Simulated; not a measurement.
Total energies of Sn(SH)Me3 (C₃H₁₀SSn) from the program at PBE-D4/def2-TZVP, gas phase (1 Eh = 27.2114 eV = 2625.5 kJ/mol). The reference geometry is relaxed at PBE-D4/def2-SVP.

```xyz
15

Sn    0.087    0.009    0.240
S     1.435    0.270    2.288
H     2.534    0.698    1.605
C    -0.162    1.954   -0.697
H    -0.861    1.872   -1.553
H     0.812    2.331   -1.061
H    -0.571    2.669    0.043
C    -1.801   -0.784    0.951
H    -2.463   -1.004    0.090
H    -2.298   -0.045    1.608
H    -1.627   -1.716    1.520
C     1.098   -1.383   -1.087
H     1.303   -2.326   -0.545
H     2.056   -0.951   -1.435
H     0.458   -1.596   -1.966
```

```tsv
state	geometry	energy (Eh)
charge 0 singlet	reference	-732.57880
charge 1 doublet	reference	-732.26730
charge 1 doublet	relaxed at PBE-D4/def2-SVP	-732.27259
free Sn atom (triplet)	–	-214.24935
free S atom (triplet)	–	-397.93833
free H atom (doublet)	–	-0.49962
free C atom (triplet)	–	-37.79597
```

In the def2 sets Sn takes a core potential; there is no spin–orbit coupling.

Question: Work out the vertical ionisation energy to the doublet.

Answer: E(charge 1 doublet) − E(charge 0 singlet) = -732.26730 − (-732.57880) = 0.31150 Eh = 8.48 eV. For comparison, −ε of the highest occupied level is 5.59 eV at this level, 2.89 eV less.

Question: How much does the charge 1 doublet relax, and what is the adiabatic ionisation energy?

Answer: Relaxation: -732.26730 − (-732.27259) = 0.00529 Eh = 0.14 eV. Adiabatic ionisation energy: 0.30621 Eh = 8.33 eV, without zero-point energy. 

Question: What is the binding energy per atom against free atoms?

Answer: Atoms: 1 × (-214.24935) + 1 × (-397.93833) + 10 × (-0.49962) + 3 × (-37.79597) = -730.57179 Eh. Binding: -730.57179 − (-732.57880) = 2.00701 Eh = 54.61 eV, or 3.64 eV for each of 15 atoms (no zero-point energy, no counterpoise term).

Run times: 3 timed runs behind this (PBE-D4/def2-TZVP single point; inputs of 15 atoms) took 3.6 to 12 s of wall time each, on 2 threads of AMD EPYC 7R13. Launch command: `dft run in.yaml --threads 2 --pin off --events-out ev --progress --plain --max-ram 32768MiB --backend cpu`. The hosts were shared, so the times are rough. The program was a development build.
